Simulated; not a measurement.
Species: the titanium ion Ti+. Configuration: [Ne] 3s2 3p5 3d2 4s1 4p1 (not the ground configuration).

Method: scalar-relativistic Kohn-Sham, LDA (Slater exchange, Perdew-Zunger correlation), spin-polarised, spherical densities, point nucleus; open shells are filled with parallel spins first; computed with a radial shooting solver on a logarithmic mesh with Libxc functionals.

Energy parts (eV):
| part | energy |
|---|---|
| total | -23130.063 |
| kinetic | 23313.565 |
| electron-nucleus | -54738.940 |
| Hartree | 9372.621 |
| exchange-correlation | -1077.308 |

Orbitals (lengths in bohr, moments of r in powers of bohr; <r^-3> diverges for s and p1/2; r(max) is where P^2 peaks):
| orbital | occ. | eigenvalue (eV) | <r^2> | r(max) | <r^-3> |
|---|---|---|---|---|---|
| 1s up | 1 | -4875.004 | 0.006538 | 0.04565 | - |
| 1s down | 1 | -4874.508 | 0.006537 | 0.04565 | - |
| 2s up | 1 | -553.2095 | 0.1256 | 0.2694 | - |
| 2s down | 1 | -551.9857 | 0.1253 | 0.2693 | - |
| 2p up | 3 | -461.8761 | 0.1040 | 0.2193 | 264.4 |
| 2p down | 3 | -460.7104 | 0.1037 | 0.2193 | 264.9 |
| 3s up | 1 | -78.8665 | 1.136 | 0.8635 | - |
| 3s down | 1 | -75.3418 | 1.143 | 0.8646 | - |
| 3p up | 3 | -55.0415 | 1.313 | 0.8900 | 32.44 |
| 3p down | 2 | -51.5940 | 1.326 | 0.8921 | 32.04 |
| 3d up | 2 | -19.2077 | 2.143 | 0.9178 | 2.536 |
| 3d down | 0 | -15.9500 | 2.223 | 0.9262 | 2.491 |
| 4s up | 1 | -13.5957 | 9.414 | 2.536 | - |
| 4s down | 0 | -11.0081 | 10.31 | 2.571 | - |
| 4p up | 1 | -9.0548 | 13.30 | 2.980 | 3.227 |
| 4p down | 0 | -6.8405 | 16.13 | 3.137 | 2.635 |

The highest occupied level is 4p up at -9.055 eV. The configuration is held as typed, so some empty levels lie below it. Spin moment in Bohr magnetons: 5. Summed over all electrons, <r^2> = 36.75 bohr^2, which gives a Langevin (diamagnetic) susceptibility term of -29.1 x 10^-6 cm^3/mol.

Run time: the run behind this took 0.16 s on one thread (processor not recorded).
